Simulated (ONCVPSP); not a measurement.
# PBE ONCV dataset for Xe, scalar-relativistic all-electron reference.

Input for ONCVPSP 4.0.1:

```
# ATOM AND REFERENCE CONFIGURATION
# atsym  z   nc   nv     iexc    psfile
  Xe 54.00    9    2        4      upf
#
#   n    l    f
    1    0    2.00
    2    0    2.00
    2    1    6.00
    3    0    2.00
    3    1    6.00
    3    2   10.00
    4    0    2.00
    4    1    6.00
    4    2   10.00
    5    0    2.00
    5    1    4.00
#
# PSEUDOPOTENTIAL AND OPTIMIZATION
# lmax
    2
#
#   l,   rc,      ep,       ncon, nbas, qcut
    0    1.65    0.00    3    8    3.80
    1    1.70    0.00    3    7    4.50
    2    1.50    0.32    4    9    6.40
#
# LOCAL POTENTIAL
# lloc, lpopt,  rc(5),   dvloc0
    4    4    1.40    4.00
#
# VANDERBILT-KLEINMAN-BYLANDER PROJECTORs
# l, nproj, debl
    0    2    1.30
    1    2    0.70
    2    2    2.10
#
# MODEL CORE CHARGE
# icmod, fcfact, rcfact
    0    0.00    0.00
#
# LOG DERIVATIVE ANALYSIS
# epsh1, epsh2, depsh
   -3.00    5.00    0.02
#
# OUTPUT GRID
# rlmax, drl
    6.00    0.01
#
# TEST CONFIGURATIONS
# ncnf
    4
# nvcnf
#   n    l    f
    2
    5    0    2.00
    5    1    6.00
#
    2
    5    0    2.00
    5    1    5.00
#
    2
    5    0    2.00
    5    1    3.00
#
    2
    5    0    1.00
    5    1    6.00
#
```

Command:

```bash
oncvpsp.x < Xe.dat > Xe.out
```

Resulting log (shortened: citation, most of the input echo, consistency checks and plot data are left out):

```
ONCVPSP  (Optimized Norm-Conservinng Vanderbilt PSeudopotential)
scalar-relativistic version 4.0.1

#   n    l    f        energy (Ha)
    1    0    2.00    -1.2639995E+03
    2    0    2.00    -1.9738573E+02
    2    1    6.00    -1.7718823E+02
    3    0    2.00    -4.1002066E+01
    3    1    6.00    -3.4479710E+01
    3    2   10.00    -2.4810772E+01
    4    0    2.00    -8.0414257E+00
    4    1    6.00    -5.9757497E+00
    4    2   10.00    -2.9638054E+00
    5    0    2.00    -1.4443456E+00
    5    1    4.00    -9.7869647E-01

Reference configufation results
  iterations    21
  all-electron total energy (Ha)   -7.44604112D+03

Begin loop to  construct optimized pseudo wave functions
and semi-local pseudopoentials for all angular momenta

WARNING wellstate: negative energy specified for n= 6 l=  0
WARNING scattering state with energy  0.25000000
WARNING will be used for the first projector

   Wellstate for l =  0  n =  7
     eigenvalue =   0.2500
     asymptotic potential =   0.7500
     half-point radius =  5.5429

Calculating optimized projector #   1

 for l=   0

    Fraction of norm inside rc  0.438058
    Optimizing pswf for qcut=   3.79 a_B^-1,  ecut=   7.18 Ha
    Residual kinetic energy error=  5.47D-03 Ha

    Energy error per electron        Cutoff
         Ha          eV             Ha
         0.01000     0.27211        6.44
         0.00100     0.02721       24.90
         0.00010     0.00272       70.63

Calculating optimized projector #   2

 for l=   0

    Fraction of norm inside rc  0.057640
    Optimizing pswf for qcut=   3.79 a_B^-1,  ecut=   7.18 Ha
    Residual kinetic energy error=  3.65D-03 Ha

    Energy error per electron        Cutoff
         Ha          eV             Ha
         0.01000     0.27211        6.01
         0.00100     0.02721       11.56
         0.00010     0.00272       45.70
         0.00001     0.00027      118.16

WARNING wellstate: negative energy specified for n= 6 l=  1
WARNING scattering state with energy  0.25000000
WARNING will be used for the first projector

   Wellstate for l =  1  n =  6
     eigenvalue =   0.2500
     asymptotic potential =   0.7500
     half-point radius =  3.0348

Calculating optimized projector #   1

 for l=   1

    Fraction of norm inside rc  0.303322
    Optimizing pswf for qcut=   4.51 a_B^-1,  ecut=  10.17 Ha
    Residual kinetic energy error=  6.71D-04 Ha

    Energy error per electron        Cutoff
         Ha          eV             Ha
         0.01000     0.27211        6.41
         0.00100     0.02721        9.66
         0.00010     0.00272       25.57
         0.00001     0.00027       51.21

Calculating optimized projector #   2

 for l=   1

    Fraction of norm inside rc  0.110680
    Optimizing pswf for qcut=   4.51 a_B^-1,  ecut=  10.17 Ha
    Residual kinetic energy error=  1.29D-03 Ha

    Energy error per electron        Cutoff
         Ha          eV             Ha
         0.01000     0.27211        6.44
         0.00100     0.02721       14.23
         0.00010     0.00272       73.05
         0.00001     0.00027      127.10

   Wellstate for l =  2  n =  6
     eigenvalue =   0.3200
     asymptotic potential =   0.8200
     half-point radius =  4.4792

   Wellstate for l =  2  n =  7
     eigenvalue =   2.4200
     asymptotic potential =   2.9200
     half-point radius =  3.4341

Calculating optimized projector #   1

 for l=   2

    Fraction of norm inside rc  0.046765
    Optimizing pswf for qcut=   6.39 a_B^-1,  ecut=  20.43 Ha
    Residual kinetic energy error=  8.60D-03 Ha

    Energy error per electron        Cutoff
         Ha          eV             Ha
         0.01000     0.27211       19.75
         0.00100     0.02721      118.13
         0.00010     0.00272      141.68
         0.00001     0.00027      211.01

Calculating optimized projector #   2

 for l=   2

    Fraction of norm inside rc  0.066656
    Optimizing pswf for qcut=   6.39 a_B^-1,  ecut=  20.43 Ha
    Residual kinetic energy error=  1.37D-02 Ha

    Energy error per electron        Cutoff
         Ha          eV             Ha
         0.01000     0.27211       25.48
         0.00100     0.02721      156.72
         0.00010     0.00272      180.38
         0.00001     0.00027      259.93

Construct Vanderbilt / Kleinmman-Bylander projectors

B matrix Hermiticity error, ll=   0
   1   2   -1.1868E-04

  Orthonormal projector coefficients  5.8155E+00  1.2993E+00

B matrix Hermiticity error, ll=   1
   1   2    9.1488E-05

  Orthonormal projector coefficients  5.5246E+00  1.4175E+00

B matrix Hermiticity error, ll=   2
   1   2    8.4497E-05

  Orthonormal projector coefficients -1.7450E+01  4.9198E+00

Pseudoatom total energy  -14.301030

Diagnostic tests using Vanderbilt-Kleinman-Bylander pseudopotentials
  1 or more projectors used as specified by nproj input data

   l    rcore       rmatch      e in        delta e   norm test  slope test

   0   1.6584152   1.7087682  -1.4443456   0.0001130   1.0000727   1.0008597
   0   1.6584152   1.7087682   0.2500000   0.0003014   1.0003202   1.0003202

   1   1.7087682   1.7606501  -0.9786965   0.0000028   1.0000011   0.9999260
   1   1.7087682   1.7606501   0.2500000   0.0003866   1.0001134   1.0001134

   2   1.5070427   1.5527998   0.3200000   0.0000556   1.0004978   1.0004978
run_diag: lschvkbbe ERROR   2   3   2  60  2.41999999E+00  2.12799999E+00
   2   1.5070427   1.5527998   2.4200000  -0.2920000   0.8328394   1.4082304

 Testing for bound ghosts
   n   l    E NL Schr. Eq   E Basis Diag.   E Cutoff

   1   0       -1.444233       -1.443588     94.85

   2   1       -0.978694       -0.975291     75.46

       2                       -2.394584    193.40  WARNING - GHOST(-)
   3   2       -0.428944       -0.333103    193.40

 Testing for highly-localized positive-energy ghosts
       l    <radius>/rc     E Basis Diag.   E Cutoff

       0        0.603046        3.662279     94.85  WARNING - GHOST(+)

Test configuration 0

   n   l     f        eae           eps        diff
   1   0  2.0000-1263.99950979
   2   0  2.0000 -197.38573030
   2   1  6.0000 -177.18823350
   3   0  2.0000  -41.00206622
   3   1  6.0000  -34.47971019
   3   2 10.0000  -24.81077186
   4   0  2.0000   -8.04142571
   4   1  6.0000   -5.97574968
   4   2 10.0000   -2.96380537
   5   0  2.0000   -1.44434560   -1.44423262    1.13D-04
   5   1  4.0000   -0.97869647   -0.97869367    2.81D-06

    Total energies and differences
      AE_ref= -7.44604112D+03  AE_tst= -7.44604112D+03  dif=  0.00D+00
      PS_ref= -1.43010295D+01  PS_tst= -1.43010295D+01  dif= -1.60D-14
      PSP excitation error=  1.60D-14

Test configuration 1

   n   l     f        eae           eps        diff
   1   0  2.0000-1263.20032628
   2   0  2.0000 -196.59158698
   2   1  6.0000 -176.39349692
   3   0  2.0000  -40.21094155
   3   1  6.0000  -33.68853205
   3   2 10.0000  -24.01948166
   4   0  2.0000   -7.25643401
   4   1  6.0000   -5.19149553
   4   2 10.0000   -2.18230313
   5   0  2.0000   -0.72550879   -0.72517756    3.31D-04
   5   1  6.0000   -0.30261263   -0.30230529    3.07D-04

    Total energies and differences
      AE_ref= -7.44604112D+03  AE_tst= -7.44730119D+03  dif= -1.26D+00
      PS_ref= -1.43010295D+01  PS_tst= -1.55610121D+01  dif= -1.26D+00
      PSP excitation error= -8.62D-05

Test configuration 2

   n   l     f        eae           eps        diff
   1   0  2.0000-1263.57532693
   2   0  2.0000 -196.96478834
   2   1  6.0000 -176.76691499
   3   0  2.0000  -40.58307453
   3   1  6.0000  -34.06068486
   3   2 10.0000  -24.39167082
   4   0  2.0000   -7.62642639
   4   1  6.0000   -5.56124080
   4   2 10.0000   -2.55108372
   5   0  2.0000   -1.06859458   -1.06827946    3.15D-04
   5   1  5.0000   -0.62504016   -0.62477481    2.65D-04

    Total energies and differences
      AE_ref= -7.44604112D+03  AE_tst= -7.44684046D+03  dif= -7.99D-01
      PS_ref= -1.43010295D+01  PS_tst= -1.51004483D+01  dif= -7.99D-01
      PSP excitation error=  8.34D-05

Test configuration 3

   n   l     f        eae           eps        diff
   1   0  2.0000-1264.46626823
   2   0  2.0000 -197.84764786
   2   1  6.0000 -177.65070391
   3   0  2.0000  -41.46103667
   3   1  6.0000  -34.93872950
   3   2 10.0000  -25.26991389
   4   0  2.0000   -8.49430955
   4   1  6.0000   -6.42786083
   4   2 10.0000   -3.41321494
   5   0  2.0000   -1.84599676   -1.84611447   -1.18D-04
   5   1  3.0000   -1.35737427   -1.35772826   -3.54D-04

    Total energies and differences
      AE_ref= -7.44604112D+03  AE_tst= -7.44487531D+03  dif=  1.17D+00
      PS_ref= -1.43010295D+01  PS_tst= -1.31347056D+01  dif=  1.17D+00
      PSP excitation error= -5.17D-04

Test configuration 4

   n   l     f        eae           eps        diff
   1   0  2.0000-1263.62667974
   2   0  2.0000 -197.01566622
   2   1  6.0000 -176.81750211
   3   0  2.0000  -40.63473988
   3   1  6.0000  -34.11230357
   3   2 10.0000  -24.44328754
   4   0  2.0000   -7.67683769
   4   1  6.0000   -5.61114283
   4   2 10.0000   -2.59905109
   5   0  1.0000   -1.09527672   -1.09488047    3.96D-04
   5   1  6.0000   -0.64612725   -0.64578799    3.39D-04

    Total energies and differences
      AE_ref= -7.44604112D+03  AE_tst= -7.44639411D+03  dif= -3.53D-01
      PS_ref= -1.43010295D+01  PS_tst= -1.46541212D+01  dif= -3.53D-01
      PSP excitation error=  1.05D-04
```

Note: ghosts flagged at negative energy: d at -65.2 eV; GHOST(+) flagged for s at 99.7 eV. A true bound ghost makes a file unfit for plane-wave use.

The run took about 4.2 s on one core of a shared server CPU.
